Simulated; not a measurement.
Input (wB97X-V/def2-TZVPD):

Input:
```yaml
crystal:
  periodic: [false, false, false]
  atoms:
    - {symbol: F, position_ang: [-1.68110003, -0.99963185, 0.12450610]}
    - {symbol: C, position_ang: [-1.15174752, 0.25663123, -0.06247673]}
    - {symbol: C, position_ang: [0.36464061, 0.18292887, -0.02168558]}
    - {symbol: F, position_ang: [0.85379312, -0.61150208, -0.98478175]}
    - {symbol: F, position_ang: [0.81253530, -0.27546534, 1.15611324]}
    - {symbol: F, position_ang: [0.86765943, 1.42059343, -0.20625666]}
    - {symbol: H, position_ang: [-1.49374149, 0.91735354, 0.73499209]}
    - {symbol: H, position_ang: [-1.45960741, 0.63933836, -1.03624667]}
basis:
  gaussian:
    orbitals: def2-TZVPD
hamiltonian:
  xc: {name: wB97X-V}
magnetization: {spin_polarized: true, initial_magnetization: 2}
```

End of the output:

```
integrals: 0.25 GiB planned
1238 factors; their error is unknown
integrals: 0.29 GiB planned
374 factors; integrals over basis functions are off by at most 1.7e-5 eV
0.44 GiB of the device are held for the grids
1.69 GiB of device memory are held for the factors and their scratch space
mean field: 1.93 GiB planned
mean field evaluation 1: about -12962.7113 eV, gradient 3.2e1 eV
mean field evaluation 2: about -12962.2244 eV, gradient 3.8e1 eV
mean field evaluation 4: about -12966.2562 eV, gradient 3.0e0 eV
mean field evaluation 8: about -12966.3272 eV, gradient 2.2e-1 eV
mean field evaluation 16: about -12966.3469 eV, gradient 9.7e-3 eV
mean field evaluation 32: about -12966.3469 eV, gradient 1.2e-5 eV
mean field -12966.34692467 eV, -476.5044605761 hartree, gradient 8.4e-6 eV, S^2 2.005006; 3 other end points of the search recorded, 0 dependent functions left out
reference -12966.34692678 eV, -476.5044606536 hartree; 26, 24 occupied and 226, 228 virtual orbitals, 1238 factors
Total energy: -12966.34692678 eV, -476.5044606536 hartree
```

This state (charge 0, triplet) is run at the relaxed geometry of the species with charge 0 and multiplicity 1, and is a spin state other than that species' own.
